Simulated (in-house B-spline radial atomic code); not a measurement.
## Ionising Md⁶⁹⁺ with different functionals

Computed with a B-spline radial code for spherical atoms: scalar-relativistic (spin-free X2C) Hamiltonian, Fermi nucleus of rms radius 5.89206 fm, spin-polarised at highest spin, spherical fractional occupations for the functionals, the average over the highest-spin determinants for Hartree-Fock. The ionisation energy is the difference of two self-consistent energies, [Ar] 3d10 4s2 4p2 → [Ar] 3d10 4s2 4p1, without Breit or QED terms; ε is the level of the shell that loses the electron (its least bound occupied spin orbital). There is no spin-orbit coupling in this Hamiltonian.

Hybrids are left out here: with spherical fractional occupations of an open shell their exact exchange keeps a self-interaction that integer-occupation calculations don't have.

| method | rung | ΔSCF (eV) | -ε(4p) (eV) |
| --- | --- | --- | --- |
| Hartree-Fock | Hartree-Fock | 5224.0 | 5224.4 |
| LDA exchange-only | LDA | 5224.1 | 5181.4 |
| BP86 | GGA | 5226.8 | 5184.4 |
| r2SCAN | meta-GGA | 5227.1 | 5186.0 |
| TPSS | meta-GGA | 5226.4 | 5184.4 |

Question: Among the functionals, which spreads more, the ΔSCF values or the orbital energies?

Answer: The orbital energies: ΔSCF values span about 3.0 eV and the orbital energies 4.6 eV.

Question: How do they compare with the NIST value?

Answer: NIST lists 5580 eV ± 50 (tabulated theory, ground level to ground level). Errors run from -356.0 to -352.9 eV. The correlated functionals all miss on the same side by more than they spread, so the cause is common to them (spin-orbit coupling, Breit-QED terms, multiplet and fine-structure energies, or a listed next ion that isn't the cheapest removal here) and closeness doesn't rank the functionals. Hartree-Fock also lacks correlation.

Time and hardware: 5 timed runs behind this took 0.09 to 0.2 s of wall time each (median 0.17 s), on one thread (processor not recorded).
